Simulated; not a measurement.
Computed with an electronic-structure code on PBE0-D4/def2-TZVP structures; ΔE is electronic, products minus reactants. CCSD(T)/CBS adds triple-zeta CCSD(T) − MP2 to the extrapolated MP2 energy (def2 sets, frozen cores). DFT in def2-TZVPP. B3LYP here is the variant with VWN-RPA as its local correlation; programs differ in this. For Ge outer-core shells are correlated without core-valence functions, which leaves a few kJ/mol of doubt a bond. Scalar relativity is left out up to krypton. One conformer a species, not always the lowest.

Reaction (ligand exchange at a Ge–C bond): `F[SiH2][CH2][GeH3]` + `[OH][GeH2][F]` → `[F][GeH2][O][GeH3]` + `C[SiH2]F`

```json
{"level": "PBE-D4", "ΔE (kJ/mol)": "-35.3", "difference from CCSD(T)/CBS": "4.3"}
{"level": "r2SCAN-D4", "ΔE (kJ/mol)": "-43.5", "difference from CCSD(T)/CBS": "-3.9"}
{"level": "PBE0-D4", "ΔE (kJ/mol)": "-36.8", "difference from CCSD(T)/CBS": "2.8"}
{"level": "B3LYP-D4", "ΔE (kJ/mol)": "-46.8", "difference from CCSD(T)/CBS": "-7.2"}
{"level": "ωB97X-V", "ΔE (kJ/mol)": "-45.4", "difference from CCSD(T)/CBS": "-5.8"}
{"level": "ωB97M-V", "ΔE (kJ/mol)": "-42.2", "difference from CCSD(T)/CBS": "-2.6"}
{"level": "B2PLYP", "ΔE (kJ/mol)": "-48.0", "difference from CCSD(T)/CBS": "-8.4"}
{"level": "PBE", "ΔE (kJ/mol)": "-36.3", "difference from CCSD(T)/CBS": "3.3"}
{"level": "r2SCAN", "ΔE (kJ/mol)": "-43.7", "difference from CCSD(T)/CBS": "-4.1"}
{"level": "PBE0", "ΔE (kJ/mol)": "-37.6", "difference from CCSD(T)/CBS": "2.0"}
{"level": "B3LYP", "ΔE (kJ/mol)": "-48.3", "difference from CCSD(T)/CBS": "-8.7"}
{"level": "HF/def2-TZVPP", "ΔE (kJ/mol)": "-62.4", "difference from CCSD(T)/CBS": "-22.8"}
{"level": "MP2/def2-TZVPP", "ΔE (kJ/mol)": "-41.6", "difference from CCSD(T)/CBS": "-2.0"}
{"level": "SCS-MP2/def2-TZVPP", "ΔE (kJ/mol)": "-47.7", "difference from CCSD(T)/CBS": "-8.1"}
{"level": "CCSD/def2-TZVPP", "ΔE (kJ/mol)": "-43.9", "difference from CCSD(T)/CBS": "-4.3"}
{"level": "CCSD(T)/def2-TZVPP", "ΔE (kJ/mol)": "-42.3", "difference from CCSD(T)/CBS": "-2.7"}
{"level": "HF/def2-QZVPP", "ΔE (kJ/mol)": "-64.0", "difference from CCSD(T)/CBS": "-24.4"}
{"level": "MP2/def2-QZVPP", "ΔE (kJ/mol)": "-40.5", "difference from CCSD(T)/CBS": "-0.9"}
{"level": "SCS-MP2/def2-QZVPP", "ΔE (kJ/mol)": "-46.7", "difference from CCSD(T)/CBS": "-7.1"}
{"level": "HF/CBS(def2)", "ΔE (kJ/mol)": "-64.2", "difference from CCSD(T)/CBS": "-24.6"}
{"level": "MP2/CBS(def2)", "ΔE (kJ/mol)": "-38.8", "difference from CCSD(T)/CBS": "0.8"}
{"level": "CCSD/CBS(def2)", "ΔE (kJ/mol)": "-41.2", "difference from CCSD(T)/CBS": "-1.6"}
{"level": "CCSD(T)/CBS", "ΔE (kJ/mol)": "-39.6", "difference from CCSD(T)/CBS": "0"}
```

Largest T1 diagnostic among the species: 0.012.

In def2-TZVPP, CCSD(T) changes the Hartree–Fock value by +20.1 kJ/mol (the triples alone add +1.6 kJ/mol) and MP2 changes it by +20.8 kJ/mol.

CCSD(T)/CBS has its own doubt, a few kJ/mol and more with outer-core shells, so smaller differences from it don't rank the levels.

Wall-clock times of runs on species here (6 to 11 atoms): PBE-D4/def2-TZVPP single point (4 runs), 1.2 to 2.6 s each on 2 to 4 threads; CCSD(T)/def2-QZVPP single point, 3.1 s on one NVIDIA H100 GPU, with 2 threads; r2SCAN-D4/def2-TZVPP single point (4 runs), 2.2 to 5.5 s each on 2 to 4 threads; wB97M-V/def2-TZVPP single point (4 runs), 4.4 to 14 s each on 2 to 4 threads; MP2/def2-QZVPP single point (3 runs), 11 to 25 s each on 2 to 4 threads; PBE0-D4/def2-TZVP vibrational analysis (3 runs), 44 s to 2.2 min each on 2 to 4 threads. They ran on AMD EPYC 7R13 or Arm Neoverse V1 (where recorded). Some hosts and some GPUs were shared with other jobs. The program was a development build.
